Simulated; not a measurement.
Wavefunction ladder for C$_{2}$H$_{3}$BFN, SMILES `F/C=C1/BN1`

Z-matrix (Å, degrees):
```
C
C 1 1.315
F 1 1.355 2 121.1
H 1 1.080 2 125.2 3 180.0
N 2 1.409 1 137.7 3 0.0
B 2 1.509 1 166.7 3 180.0
H 5 1.005 2 136.2 1 0.0
H 6 1.180 2 156.9 1 0.0
```

The species carries charge 0 and has multiplicity 1. All single points use the PBE0-D4/def2-TZVP geometry. Frozen core, restricted reference. CBS rows extrapolate triple and quadruple zeta; past MP2 they add the triple-zeta difference.

```csv
basis,HF (Eh),MP2 corr.,CCSD corr.,(T),CCSD(T) total
def2-SVP,-255.78433,-0.68007,-0.71112,?,?
def2-TZVPP,-256.08661,-0.85337,-0.87365,-0.03788,-256.99814
def2-QZVPP,?,?,–,–,–
CBS(def2),?,-0.96669,-0.98697,as TZ,?
```

**Question.** Fill in the withheld values. (An estimate is asked.)

**Answer.** Computed: def2-SVP (T): -0.02344; def2-SVP CCSD(T) total: -256.51889; def2-QZVPP HF (Eh): -256.09827; def2-QZVPP MP2 corr.: -0.91847; CBS(def2) HF (Eh): -256.09988; CBS(def2) CCSD(T) total: -257.12473.

Wall times of runs on this molecule (8 atoms): PBE0-D4/def2-SVP single point, 0.75 s; CCSD(T)/def2-SVP single point, 2.9 s; PBE0-D4/def2-TZVP relaxation, 31 s; PBE0-D4/def2-TZVP vibrational analysis, 95 s. They ran on 2 threads of Intel Xeon Platinum 8488C. The hosts were shared, and the program was a development build.
